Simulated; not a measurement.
Born–Oppenheimer molecular dynamics of CH$_{7}$NO$_{2}$Si (12 atoms, charge 0, multiplicity 1). It starts at the highest image of a converged band. Of that band: Neighbouring images differ by up to 2.3 eV, so the band resolves the path poorly. A vibrational analysis at the climbing image gives one clearly imaginary mode, 1534i cm⁻¹: a first-order saddle point.

These are results of RKS PBE0-D4/def2-SVP, not measurements.

```
ensemble                      : NVE (velocity Verlet)
time step                     : 0.5 fs
steps asked                   : 200
starting velocities drawn for : 100 K
seed                          : 9818
```

Frames 2.5 fs apart, positions in Å, forces in eV/Å.

Velocities at 15.0 fs (Å/ps):

```
O -1.27 -3.03 0.95
C -0.08 3.99 -0.32
O 0.13 0.93 -0.84
N -5.18 2.82 1.50
Si -1.94 -5.70 -6.17
H -11.63 3.34 2.15
H 5.59 1.79 5.48
H 0.92 2.41 -1.71
H -15.12 12.05 2.50
H 118.03 85.33 122.84
H 27.27 -0.24 13.17
H 20.08 0.68 8.69
```

```xyz
12
Properties=species:S:1:pos:R:3:forces:R:3 time_fs=15.0 energy_less_start_eV=-2.029 T=1669
O -1.550 -0.586 0.464 -0.78 -1.03 0.69
C -0.225 -0.839 0.071 -0.43 -0.20 -0.29
O -0.152 -1.988 -0.740 -0.10 0.41 0.12
N 0.288 0.330 -0.516 0.35 1.64 0.30
Si 1.144 1.630 0.536 -0.20 -3.18 -2.30
H -1.908 -1.351 0.986 0.65 0.90 -0.79
H 0.382 -1.097 0.944 0.34 -0.10 0.39
H -0.757 -1.867 -1.486 0.05 0.09 0.14
H -0.130 0.562 -1.420 -0.14 0.10 0.43
H 2.381 0.687 0.340 -0.06 1.46 1.25
H 0.497 1.862 1.862 0.26 -0.08 0.06
H 1.224 2.906 -0.225 0.06 -0.01 0.00
12
Properties=species:S:1:pos:R:3:forces:R:3 time_fs=17.5 energy_less_start_eV=-2.444 T=1989
O -1.554 -0.595 0.467 -0.07 0.47 -0.30
C -0.227 -0.831 0.070 -0.25 -1.08 0.66
O -0.152 -1.985 -0.742 0.02 0.64 0.30
N 0.276 0.341 -0.512 0.97 1.85 0.50
Si 1.140 1.612 0.519 1.29 -2.54 -0.92
H -1.919 -1.324 0.972 0.19 -0.42 0.05
H 0.401 -1.093 0.962 -0.17 0.12 -0.36
H -0.754 -1.859 -1.487 -0.03 0.07 0.03
H -0.170 0.595 -1.398 0.05 0.09 0.44
H 2.656 0.941 0.675 -1.82 1.03 0.06
H 0.571 1.858 1.893 -0.03 -0.14 -0.31
H 1.274 2.907 -0.205 -0.16 -0.09 -0.14
12
Properties=species:S:1:pos:R:3:forces:R:3 time_fs=20.0 energy_less_start_eV=-2.079 T=1708
O -1.559 -0.602 0.470 0.52 1.36 -0.92
C -0.229 -0.827 0.072 -0.20 -1.21 0.83
O -0.152 -1.979 -0.743 0.11 0.78 0.39
N 0.268 0.359 -0.505 1.24 1.12 1.03
Si 1.138 1.589 0.499 2.22 -0.89 0.66
H -1.919 -1.319 0.960 -0.17 -1.22 0.58
H 0.413 -1.083 0.962 -0.31 0.12 -0.48
H -0.752 -1.846 -1.486 -0.08 0.04 -0.05
H -0.207 0.633 -1.354 -0.09 0.27 -0.15
H 2.829 1.254 1.013 -2.43 0.05 -1.12
H 0.642 1.846 1.906 -0.46 -0.21 -0.50
H 1.314 2.902 -0.193 -0.36 -0.23 -0.26
12
Properties=species:S:1:pos:R:3:forces:R:3 time_fs=22.5 energy_less_start_eV=-1.486 T=1250
O -1.562 -0.605 0.469 -0.24 -0.45 0.33
C -0.233 -0.829 0.079 -0.44 -0.56 -0.02
O -0.151 -1.970 -0.742 0.03 0.78 0.19
N 0.266 0.383 -0.494 0.75 0.08 0.69
Si 1.141 1.565 0.481 2.51 0.84 1.80
H -1.921 -1.372 0.972 0.63 0.63 -0.63
H 0.409 -1.068 0.938 0.10 -0.13 0.24
H -0.754 -1.831 -1.486 0.04 -0.01 0.08
H -0.248 0.688 -1.314 0.07 0.21 -0.06
H 2.860 1.571 1.286 -2.13 -0.84 -1.84
H 0.685 1.822 1.891 -0.86 -0.24 -0.41
H 1.333 2.884 -0.197 -0.46 -0.30 -0.35
12
Properties=species:S:1:pos:R:3:forces:R:3 time_fs=25.0 energy_less_start_eV=-1.022 T=891
O -1.566 -0.609 0.469 -0.01 -0.53 0.30
C -0.238 -0.834 0.084 -0.38 0.35 -0.62
O -0.151 -1.959 -0.740 0.03 0.61 0.08
N 0.266 0.406 -0.481 -0.10 -1.03 -0.12
Si 1.149 1.542 0.467 2.38 2.21 2.48
H -1.892 -1.398 0.954 0.36 0.59 -0.49
H 0.409 -1.059 0.926 0.29 -0.27 0.63
H -0.754 -1.817 -1.483 0.04 -0.03 0.05
H -0.284 0.753 -1.277 0.41 -0.05 0.35
H 2.765 1.839 1.452 -1.38 -1.45 -2.11
H 0.678 1.784 1.853 -1.17 -0.22 -0.11
H 1.326 2.849 -0.222 -0.48 -0.18 -0.44
12
Properties=species:S:1:pos:R:3:forces:R:3 time_fs=27.5 energy_less_start_eV=-0.872 T=776
O -1.569 -0.615 0.470 0.80 1.00 -0.67
C -0.245 -0.837 0.088 0.44 1.00 -0.12
O -0.150 -1.945 -0.739 0.11 0.31 0.06
N 0.266 0.425 -0.468 -0.33 -2.26 -0.31
Si 1.162 1.523 0.458 1.86 3.20 2.99
H -1.845 -1.398 0.913 -0.58 -1.12 0.61
H 0.423 -1.065 0.946 -0.26 -0.09 -0.02
H -0.752 -1.804 -1.478 -0.05 -0.01 -0.11
H -0.298 0.817 -1.222 0.23 -0.07 0.05
H 2.589 2.021 1.493 -0.51 -1.83 -2.05
H 0.601 1.733 1.807 -1.24 -0.16 0.06
H 1.290 2.804 -0.272 -0.47 0.02 -0.49
12
Properties=species:S:1:pos:R:3:forces:R:3 time_fs=30.0 energy_less_start_eV=-1.053 T=914
O -1.571 -0.618 0.470 0.28 -0.32 0.08
C -0.251 -0.836 0.090 0.94 1.35 0.27
O -0.148 -1.931 -0.737 0.06 -0.02 -0.22
N 0.265 0.435 -0.456 -0.03 -3.09 -0.28
Si 1.179 1.512 0.455 0.42 3.82 3.16
H -1.825 -1.447 0.897 -0.32 0.15 -0.03
H 0.423 -1.077 0.967 -0.53 0.10 -0.46
H -0.752 -1.791 -1.478 0.03 0.00 -0.04
H -0.299 0.877 -1.165 -0.12 0.00 -0.35
H 2.382 2.094 1.412 0.51 -1.96 -1.58
H 0.453 1.672 1.763 -0.78 -0.06 -0.16
H 1.225 2.758 -0.352 -0.45 0.04 -0.39
12
Properties=species:S:1:pos:R:3:forces:R:3 time_fs=32.5 energy_less_start_eV=-1.033 T=896
O -1.571 -0.622 0.469 -0.29 -1.30 0.65
C -0.252 -0.827 0.094 0.58 1.34 -0.09
O -0.147 -1.916 -0.736 0.03 -0.34 -0.48
N 0.264 0.432 -0.445 0.15 -2.80 -0.80
Si 1.196 1.508 0.459 -3.74 2.92 1.09
H -1.825 -1.490 0.881 -0.01 1.25 -0.55
H 0.395 -1.084 0.964 -0.11 0.08 -0.07
H -0.751 -1.779 -1.480 0.11 0.02 0.06
H -0.304 0.934 -1.125 0.05 -0.38 -0.01
H 2.214 2.056 1.246 3.27 -0.83 0.63
H 0.261 1.609 1.710 0.23 0.17 -0.44
H 1.135 2.714 -0.453 -0.27 -0.13 0.01
12
Properties=species:S:1:pos:R:3:forces:R:3 time_fs=35.0 energy_less_start_eV=-0.864 T=770
O -1.571 -0.630 0.470 -0.05 0.55 -0.12
C -0.250 -0.812 0.097 -0.08 0.78 -0.56
O -0.145 -1.902 -0.736 0.16 -0.58 -0.38
N 0.264 0.416 -0.438 0.54 -1.92 -1.11
Si 1.205 1.511 0.465 -7.23 1.77 -0.90
H -1.829 -1.472 0.839 -0.43 -0.40 0.22
H 0.361 -1.086 0.958 0.45 -0.02 0.51
H -0.744 -1.765 -1.480 0.01 0.08 -0.09
H -0.308 0.969 -1.087 0.10 -0.71 0.17
H 2.243 1.970 1.116 5.07 0.17 2.02
H 0.083 1.556 1.631 1.32 0.50 -0.38
H 1.030 2.663 -0.553 0.13 -0.25 0.60
12
Properties=species:S:1:pos:R:3:forces:R:3 time_fs=37.5 energy_less_start_eV=-1.422 T=1197
O -1.573 -0.636 0.471 -0.14 1.39 -0.32
C -0.248 -0.794 0.098 -0.16 -0.68 0.08
O -0.143 -1.891 -0.738 0.17 -0.68 -0.27
N 0.266 0.393 -0.435 1.26 -1.08 -0.88
Si 1.201 1.518 0.470 -3.20 2.53 0.62
H -1.857 -1.473 0.807 -0.39 -0.89 0.35
H 0.350 -1.088 0.977 0.32 0.11 0.15
H -0.736 -1.746 -1.484 0.00 0.10 -0.13
H -0.307 0.965 -1.042 -0.33 -0.43 -0.30
H 2.533 1.880 1.084 0.08 -1.06 -0.36
H -0.019 1.534 1.532 1.83 0.76 0.08
H 0.933 2.598 -0.618 0.56 -0.05 0.97
12
Properties=species:S:1:pos:R:3:forces:R:3 time_fs=40.0 energy_less_start_eV=-1.110 T=958
O -1.575 -0.638 0.472 -1.01 -0.18 0.41
C -0.247 -0.779 0.099 -0.03 -2.42 1.08
O -0.140 -1.882 -0.741 -0.01 -0.72 -0.30
N 0.273 0.365 -0.436 1.56 0.28 -0.84
Si 1.189 1.530 0.475 -0.39 1.51 0.32
H -1.903 -1.513 0.790 0.53 1.01 -0.44
H 0.357 -1.083 1.004 -0.07 0.23 -0.48
H -0.727 -1.722 -1.494 0.15 0.06 0.04
H -0.325 0.934 -1.014 -0.43 -0.25 -0.52
H 2.844 1.736 1.042 -2.49 -0.83 -0.91
H -0.016 1.555 1.440 1.40 0.82 0.89
H 0.868 2.532 -0.628 0.77 0.49 0.75
12
Properties=species:S:1:pos:R:3:forces:R:3 time_fs=42.5 energy_less_start_eV=-0.876 T=778
O -1.580 -0.640 0.473 -0.67 0.50 0.15
C -0.246 -0.776 0.106 -0.12 -3.10 1.17
O -0.137 -1.876 -0.745 -0.10 -0.84 -0.12
N 0.287 0.339 -0.441 1.00 1.91 -1.07
Si 1.176 1.545 0.482 1.59 -0.09 -0.82
H -1.923 -1.507 0.753 0.40 0.42 -0.21
H 0.361 -1.066 1.007 -0.11 0.03 -0.35
H -0.710 -1.695 -1.503 0.14 0.04 0.01
H -0.364 0.886 -1.013 0.18 -0.46 -0.14
H 3.014 1.543 0.949 -3.21 -0.25 -0.71
H 0.067 1.625 1.402 0.18 0.74 1.97
H 0.848 2.496 -0.595 0.73 1.12 0.12
```

Of the whole run (100 fs, mean temperature of the second half 1211 K): The conserved energy stayed within 0.49 meV per atom of its start (net change 0.071 meV per atom), so the integration is sound. The system heated up, since it started high on the potential surface and ran downhill. A run of 0.1 ps of so small a system gives no equilibrium averages. The orbitals stay closed-shell, which can raise the energy where a bond breaks towards radicals; this wasn't checked here.

The run took 9.5 min on 2 threads of Arm Neoverse V1 (shared host), peak memory 0.24 GiB.
